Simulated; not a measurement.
Input (RI-MP2/def2-QZVPPD):
A basis named .json is the Basis Set Exchange file of that set.

Input:
```yaml
crystal:
  periodic: [false, false, false]
  atoms:
    - {symbol: Li, position_ang: [1.28259061, 0.02236053, -0.00513137]}
    - {symbol: Cl, position_ang: [-0.03105679, 1.77987029, -0.00668596]}
    - {symbol: Li, position_ang: [-1.28259061, -0.02236053, 0.00513137]}
    - {symbol: Cl, position_ang: [0.03105679, -1.77987029, 0.00668596]}
basis:
  gaussian:
    orbitals: def2-QZVPPD.json
    fitting: {mean_field: def2-universal-jkfit, correlation: def2-QZVPPD-RIFIT.json}
total_charge: 1
magnetization: {spin_polarized: true, initial_magnetization: 1}
correlation: {method: mp2, electrons: outside_noble_gas}
```

Output:

```
Functional definition: HF
integrals: 0.20 GiB planned
358 factors; integrals over basis functions are off by at most 2.9e0 eV
568 factors; integrals over basis functions are off by at most 1.6e0 eV
mean field: 0.66 GiB planned
mean field evaluation 1: about -25408.8501 eV, gradient 1.7e1 eV
mean field evaluation 2: about -25410.1093 eV, gradient 6.5e0 eV
mean field evaluation 4: about -25410.2457 eV, gradient 5.4e-1 eV
mean field evaluation 8: about -25410.2518 eV, gradient 1.9e-2 eV
mean field evaluation 16: about -25410.2518 eV, gradient 8.6e-6 eV
mean field evaluation 32: about -25409.6765 eV, gradient 1.9e0 eV
mean field evaluation 64: about -25410.7554 eV, gradient 6.6e-1 eV
mean field evaluation 96: about -25410.7157 eV, gradient 1.3e0 eV
mean field evaluation 128: about -25410.7475 eV, gradient 8.6e-1 eV
mean field evaluation 160: about -25410.1697 eV, gradient 1.4e-2 eV
mean field -25410.76363179 eV, -933.8283394340 hartree, gradient 4.1e-6 eV, S^2 0.760702; 25 other end points of the search recorded, 0 dependent functions left out
12 core orbitals not correlated
reference -25410.76363179 eV, -933.8283394340 hartree; 8, 7 occupied and 208, 209 virtual orbitals, 568 factors
second order -10.98116048 eV of doubles, -0.00000000 eV of singles
Total energy: -25421.74479227 eV, -934.2318896383 hartree
```
